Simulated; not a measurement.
Born–Oppenheimer molecular dynamics of FH7O2Si2 (12 atoms, charge 0, multiplicity 1). It starts at the highest image of a converged band. Of that band: Neighbouring images differ by up to 1.3 eV, so the band resolves the path poorly. A vibrational analysis at the climbing image gives one clearly imaginary mode, 1084i cm⁻¹: a first-order saddle point.

Level of theory: RHF/def2-SVP.

```
ensemble                      : NVE (velocity Verlet)
time step                     : 0.5 fs
steps asked                   : 200
starting velocities drawn for : 300 K
seed                          : 6953
```

First frame:

```xyz
12
Properties=species:S:1:pos:R:3
Si 0.072 1.108 0.217
O 1.468 0.672 -0.844
O -0.410 -0.467 0.470
Si -1.178 -1.894 0.276
H -1.047 1.685 -0.524
H 0.433 1.512 1.575
H 1.711 1.739 -0.810
F 1.107 2.713 -0.355
H 2.075 -0.028 -0.645
H -1.833 -2.300 1.538
H -0.195 -2.937 -0.105
H -2.203 -1.804 -0.791
```

(1) What does the run give?

(2) What happens to the structure?

(3) How do temperature and energy run in time?

## Answers

(1) The run went to its last step.

```json
{
 "steps done": "200",
 "time covered": "100 fs",
 "mean temperature over the second half": "865 K",
 "spread of the potential energy over the second half": "11.9 meV per atom",
 "mean potential energy of the second half above the start": "-61.0 meV per atom"
}
```

The conserved energy stayed within 0.63 meV per atom of its start (net change 0.26 meV per atom), so the integration is sound. The system heated up, since it started high on the potential surface and ran downhill. A run of 0.1 ps of so small a system gives no equilibrium averages. The orbitals stay closed-shell, which can raise the energy where a bond breaks towards radicals; this wasn't checked here.

(2) The step under study would form Si1–F8, O2–H7 and break Si1–O2, H7–F8. These pairs go: Si1–F8 1.99 → 4.41 Å, O2–H7 1.09 → 3.63 Å, Si1–O2 1.81 → 1.65 Å, H7–F8 1.23 → 0.99 Å. In the last frame they stand as before the step (other bonds may differ from the relaxed reactants and products). It ends as FH + H6O2Si2. Pairs count as bonded within 1.25 times the sum of covalent radii (0.12 Å more for H–H). The details hang on the random start.

(3) 
```json
{"time (fs)": "0.0", "T (K)": "300", "potential energy less start (eV)": "0.000", "conserved less start (meV/atom)": "0.00"}
{"time (fs)": "5.0", "T (K)": "205", "potential energy less start (eV)": "0.123", "conserved less start (meV/atom)": "0.08"}
{"time (fs)": "10.0", "T (K)": "395", "potential energy less start (eV)": "-0.124", "conserved less start (meV/atom)": "-0.12"}
{"time (fs)": "15.0", "T (K)": "566", "potential energy less start (eV)": "-0.344", "conserved less start (meV/atom)": "-0.01"}
{"time (fs)": "20.0", "T (K)": "610", "potential energy less start (eV)": "-0.396", "conserved less start (meV/atom)": "0.38"}
{"time (fs)": "25.0", "T (K)": "629", "potential energy less start (eV)": "-0.424", "conserved less start (meV/atom)": "0.15"}
{"time (fs)": "30.0", "T (K)": "854", "potential energy less start (eV)": "-0.720", "conserved less start (meV/atom)": "-0.32"}
{"time (fs)": "35.0", "T (K)": "863", "potential energy less start (eV)": "-0.728", "conserved less start (meV/atom)": "0.02"}
{"time (fs)": "40.0", "T (K)": "827", "potential energy less start (eV)": "-0.679", "conserved less start (meV/atom)": "0.20"}
{"time (fs)": "45.0", "T (K)": "1017", "potential energy less start (eV)": "-0.932", "conserved less start (meV/atom)": "-0.45"}
{"time (fs)": "50.0", "T (K)": "985", "potential energy less start (eV)": "-0.889", "conserved less start (meV/atom)": "-0.27"}
{"time (fs)": "55.0", "T (K)": "872", "potential energy less start (eV)": "-0.737", "conserved less start (meV/atom)": "0.22"}
{"time (fs)": "60.0", "T (K)": "1095", "potential energy less start (eV)": "-1.034", "conserved less start (meV/atom)": "-0.57"}
{"time (fs)": "65.0", "T (K)": "1049", "potential energy less start (eV)": "-0.975", "conserved less start (meV/atom)": "-0.53"}
{"time (fs)": "70.0", "T (K)": "753", "potential energy less start (eV)": "-0.583", "conserved less start (meV/atom)": "0.25"}
{"time (fs)": "75.0", "T (K)": "835", "potential energy less start (eV)": "-0.697", "conserved less start (meV/atom)": "-0.48"}
{"time (fs)": "80.0", "T (K)": "885", "potential energy less start (eV)": "-0.763", "conserved less start (meV/atom)": "-0.57"}
{"time (fs)": "85.0", "T (K)": "703", "potential energy less start (eV)": "-0.517", "conserved less start (meV/atom)": "0.26"}
{"time (fs)": "90.0", "T (K)": "824", "potential energy less start (eV)": "-0.682", "conserved less start (meV/atom)": "-0.33"}
{"time (fs)": "95.0", "T (K)": "920", "potential energy less start (eV)": "-0.808", "conserved less start (meV/atom)": "-0.54"}
{"time (fs)": "100.0", "T (K)": "726", "potential energy less start (eV)": "-0.548", "conserved less start (meV/atom)": "0.26"}
```

The run took 4.5 min on 2 threads of Arm Neoverse V1 (shared host), peak memory 0.23 GiB.
